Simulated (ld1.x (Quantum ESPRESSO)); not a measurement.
# Logarithmic derivatives: Pr (Z = 59), ultrasoft

- Element: Pr
- Generator: ld1.x (Quantum ESPRESSO) 7.5
- Type: ultrasoft
- Functional: PBE
- Relativity: scalar-relativistic
- Frozen core: [Kr] 4d10
- Valence charge: 13
- Reference configuration: 4f2 5s2 5p6 5d1 6s2 6p0
- Partial waves: 5s (bound): rcut 1.95, rcutus 2.60 bohr; 6s (bound): rcut 1.95, rcutus 2.60 bohr; 5p (bound): rcut 2.25, rcutus 2.55 bohr; 6p (bound, empty): rcut 2.25, rcutus 2.55 bohr; 5d (bound): rcut 3.20, rcutus 4.20 bohr; 5d channel at 1 Ry: rcut 3.20, rcutus 4.20 bohr; 4f (bound): rcut 0.70, rcutus 0.85 bohr; 4f channel at -0.05 Ry: rcut 0.70, rcutus 0.85 bohr
- Local potential: all-electron potential smoothed inside 2.15 bohr (lloc = -1)
- Core correction: a·sin(br)/r model core inside 0.70 bohr
- Augmentation charge: built from norm-conserving waves at rcut, not smoothed further

The phase is arctan(r·u′/u) with u = r·R(r), unwrapped; energies in Ry, scanned from -5 to 5 Ry. A pole is an energy at which the radial function vanishes at the test radius. The pseudo phase is shifted by a multiple of π to meet the all-electron one at the reference energy, and phase errors are pseudo minus all-electron; the curves can meet again beyond the range given. Levels narrower than the energy grid can be missing from the lists of poles. n/a: not evaluated, since a narrow level or a reset projector energy made the automatic matching unsafe.

Task: For each channel, where are the poles, and over which energies does the pseudopotential scatter like the atom?

Result:

| channel | radius (bohr) | reference energy (Ry) | poles, all-electron | poles, pseudo | unbroken range about the reference energy with phases within 0.05 rad | phase error 1 Ry above the reference energy (rad) |
| --- | --- | --- | --- | --- | --- | --- |
| s | 4.55 | -0.28 | 0.24, 3.10 | 0.24, 0.59, 4.38 | n/a | n/a |
| p | 4.55 | -0.10 | -1.75, 0.79, 3.84 | -1.83, -1.26, 1.10 | not even at the reference energy | +0.073 |
| d | 4.55 | -0.22 | -0.09, 1.89 | -0.14, 1.80, 3.90 | not even at the reference energy | +1.341 |
| f | 4.55 | -0.46 | 1.35, 3.66 | 1.29, 3.59 | n/a | n/a |

A Bessel basis up to 400 Ry misses an occupied level by 0.60 Ry, so cutoffs and ghosts were not judged. The potential misses its own reference levels by up to 1.7 eV, so it is not fit for use.

Phases in the d channel:

```tsv
E (Ry)	all-electron	pseudo
-5.00	1.472	1.472
-4.48	1.466	1.466
-3.96	1.459	1.459
-3.44	1.451	1.451
-2.92	1.440	1.440
-2.40	1.426	1.427
-1.88	1.405	1.407
-1.36	1.373	1.377
-0.84	1.304	1.309
-0.32	0.533	-0.407
0.20	-1.833	-1.774
0.72	-3.035	-2.035
1.24	-4.512	-3.680
1.76	-4.687	-4.668
2.28	-4.780	-7.471
2.80	-4.907	-7.736
3.32	-5.801	-7.807
3.84	-7.614	-7.849
4.36	-7.769	-7.885
4.88	-7.829	-7.926
```

The calculation behind this took 3 s of wall time on one thread (processor not recorded).
